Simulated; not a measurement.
The same redistribution along the group Mg, Zn, Cd.

Calculated with an electronic-structure code (gas phase, PBE0-D4/def2-TZVP geometries, no zero-point term in ΔE). CCSD(T)/CBS adds triple-zeta CCSD(T) − MP2 to the extrapolated MP2 energy (def2 sets, frozen cores). Functionals use def2-TZVPP. def2 core potentials past Kr. For Br, Cd, Mg, Sn outer-core shells are correlated without core-valence functions, which leaves a few kJ/mol of doubt a bond. Scalar relativity is left out up to krypton.

```tsv
reaction	CCSD(T)/def2-SVP (kJ/mol)	HF/CBS(def2) (kJ/mol)	ωB97M-V (kJ/mol)	RPA@PBE/def2-TZVPP (kJ/mol)	CCSD(T)/CBS(def2) (kJ/mol)
`[F][Mg][Br]` + `[F][SnH]([Cl])[Br]` → `[F][Mg][Cl]` + `[F][SnH]([Br])[Br]`	-7	-1	-4	-4	-7
`[F][Zn][Br]` + `[F][SnH]([Cl])[Br]` → `[F][Zn][Cl]` + `[F][SnH]([Br])[Br]`	11	7	4	2	2
`[F][Cd][Br]` + `[F][SnH]([Cl])[Br]` → `[F][Cd][Cl]` + `[F][SnH]([Br])[Br]`	15	15	12	11	10
```

Largest T1 diagnostic: 0.016, for `[F][Zn][Cl]`.

Wall-clock times of runs on species here: PBE0-D4/def2-TZVP vibrational analysis (8 runs), 5.5 s to 2 min each. They ran on 2 to 4 threads of various Arm Neoverse processors (where recorded). Some shared hosts; development build.
